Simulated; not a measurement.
Reaction (formal exchange of groups at the Sc–O bond): `[NH2][Sc]([O][SiH3])[O][SiH3]` + CH₄ → `[CH3][Sc]([NH2])[O][SiH3]` + `O[SiH3]`

Program: an electronic-structure code. Geometries: PBE0-D4/def2-TZVP. ΔE: electronic, gas phase. CCSD(T)/CBS adds triple-zeta CCSD(T) − MP2 to the extrapolated MP2 energy (def2 sets, frozen cores). This one scheme is used for every species. DFT in def2-TZVPP. For Sc outer-core shells are correlated without core-valence functions, which leaves a few kJ/mol of doubt a bond. Scalar relativity is left out up to krypton. One conformer a species, not always the lowest.

`[NH2][Sc]([O][SiH3])[O][SiH3]`:

Cartesian coordinates in Å:
```
N -0.066 -2.315 1.407
Sc -0.017 -0.628 0.381
O -0.347 -0.713 -1.487
Si -0.604 -0.676 -3.093
O 0.355 0.975 1.326
Si 0.654 2.406 2.041
H 0.092 -2.415 2.403
H -0.251 -3.238 1.036
H -0.706 0.727 -3.582
H 0.514 -1.344 -3.816
H -1.871 -1.381 -3.435
H 1.638 2.244 3.147
H 1.210 3.382 1.062
H -0.600 2.976 2.610
```

CH₄:

Cartesian coordinates in Å:
```
C 0.000 0.000 0.000
H 0.737 0.777 0.203
H -0.696 -0.067 0.836
H 0.506 -0.956 -0.129
H -0.547 0.247 -0.909
```

`[CH3][Sc]([NH2])[O][SiH3]`:

```xyz
13

C    -1.000   -1.606    1.555
Sc   -0.683    0.080    0.182
N    -2.189    1.313   -0.162
O     1.012    0.339   -0.632
Si    2.479    0.524   -1.308
H    -2.063   -1.772    1.774
H    -0.504   -1.440    2.522
H    -0.600   -2.550    1.166
H    -3.114    1.225    0.244
H    -2.200    2.132   -0.757
H     3.458    1.032   -0.307
H     2.983   -0.772   -1.841
H     2.422    1.497   -2.436
```

`O[SiH3]`:

```xyz
6

O     0.754    0.240    1.008
Si   -0.240    0.099   -0.298
H     1.122   -0.563    1.379
H     0.457   -0.529   -1.455
H    -0.652    1.477   -0.646
H    -1.442   -0.725    0.012
```

Q: Is it downhill or uphill in electronic energy at CCSD(T)/CBS, and by how much? (An estimate is asked.)

A: the program gave: Uphill: ΔE = +229.5 kJ/mol.

Q: What do these levels give: LDA (SPW92), revPBE-D4, r2SCAN, BHLYP, LC-ωPBE, HF/def2-TZVPP, SCS-MP2/def2-TZVPP, CCSD/def2-TZVPP, HF/def2-QZVPP, MP2/def2-QZVPP, SCS-MP2/def2-QZVPP, HF/CBS(def2)? (An estimate is asked.)

A: the program gave: LDA (SPW92) 222.8, revPBE-D4 223.5, r2SCAN 231.0, BHLYP 235.0, LC-ωPBE 226.8, HF/def2-TZVPP 238.1, SCS-MP2/def2-TZVPP 236.6, CCSD/def2-TZVPP 231.7, HF/def2-QZVPP 238.4, MP2/def2-QZVPP 234.0, SCS-MP2/def2-QZVPP 235.4, HF/CBS(def2) 238.5 kJ/mol.

Largest T1 diagnostic among the species: 0.015.

Leaving LDA and LC-ωPBE aside and taking each functional with its dispersion term where it has one, the values, not all of them listed here, spread over 14.4 kJ/mol, from revPBE-D4 to BHLYP-D4. At CCSD(T), def2-SVP lies +30.5 kJ/mol from the extrapolated value and def2-TZVPP +2.6 kJ/mol.

Wall times of runs on species here (5 to 14 atoms): PBE-D4/def2-TZVPP single point (4 runs), 0.3 to 9.5 s each on 2 threads, plus one NVIDIA H100 GPU for 2 of the runs; BHLYP-D4/def2-TZVPP single point (4 runs), 0.25 to 6 s each on 2 threads, plus one NVIDIA H100 GPU for 2 of the runs; CCSD(T)/def2-SVP single point (4 runs), 0.2 to 6.5 s each on 2 threads, plus one NVIDIA H100 GPU for 2 of the runs; MP2/def2-QZVPP single point (3 runs), 4.3 to 10 s each on 2 threads, plus one NVIDIA H100 GPU for 2 of the runs; LC-wPBE/def2-TZVPP single point (2 runs), 6.5 to 7.5 s each on one NVIDIA H100 GPU, with 2 threads; PBE0-D4/def2-TZVP vibrational analysis (4 runs), 1.7 s to 2.5 min each on 2 threads, plus one NVIDIA H100 GPU for 2 of the runs. The processor was AMD EPYC 7R13 (where recorded). Some hosts and some GPUs were shared with other jobs. The program was a development build.
